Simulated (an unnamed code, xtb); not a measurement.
## C6H5PS: which of two isomers lies lower

Structure I: `C#CC1=CP=C(C)S1`, a singlet. Structure II: `C#CC1=PC(C)=CS1`, a singlet. Both are isolated molecules in the gas phase, relaxed with r2SCAN-D4/def2-SVP.

Problem. Which of the two would you expect CCSD(T)/def2-SVP + ΔMP2/def2-TZVPP electronic energies to favour?

Solution. Too close to call at this level: CCSD(T)/def2-SVP + ΔMP2/def2-TZVPP gives E(II) − E(I) = −0.27 kcal/mol.

How the difference moves with the method:

```
                             level            geometry  E(II) − E(I) (kcal/mol)  departure from the last row (kcal/mol)  job, with rough time for the two
                          GFN2-xTB            GFN2-xTB                     −1.03                                   −0.76                      optimisation
                         HF/STO-3G            GFN2-xTB                     −2.54                                   −2.27              single point, 0.48 s
      r2SCAN-D4/def2-SVP//GFN2-xTB            GFN2-xTB                     −0.42                                   −0.15               single point, 4.1 s
                r2SCAN-D4/def2-SVP  r2SCAN-D4/def2-SVP                     −0.40                                   −0.13                optimisation, 36 s
                       HF/def2-SVP  r2SCAN-D4/def2-SVP                     +0.02                                   +0.29           part of the CCSD(T) run
                      MP2/def2-SVP  r2SCAN-D4/def2-SVP                     −0.22                                   +0.05           part of the CCSD(T) run
                  CCSD(T)/def2-SVP  r2SCAN-D4/def2-SVP                     −0.24                                   +0.03                      single point
CCSD(T)/def2-SVP + ΔMP2/def2-TZVPP  r2SCAN-D4/def2-SVP                     −0.27                                                        single point, 79 s
```

As drawn, both hold the same kinds of bond in the same numbers.

The largest departure from CCSD(T)/def2-SVP + ΔMP2/def2-TZVPP is that of HF/STO-3G, 2.27 kcal/mol. The last row adds to CCSD(T) the change of the MP2 difference between the two basis sets, here −0.03 kcal/mol.

With thermal terms from frequencies at re-optimised GFN2-xTB minima (ideal gas, soft modes damped towards free rotors, one conformer each, 298.15 K, 1 atm): the zero-point term adds −0.02 kcal/mol; ΔH is −0.21 and ΔG −0.45 kcal/mol.

The correlated steps freeze 16 core orbitals. Programs: unnamed code, xtb 6.7.1; the last row on 4 threads of Arm Neoverse V1 on a shared host.

Wall times with 13 atoms in the input: unnamed code (10 runs), 0.24 to 28 s each. They ran on 4 threads of Arm Neoverse V1. The times give a sense of scale. The machines were shared with other jobs. The unnamed code was a development build.
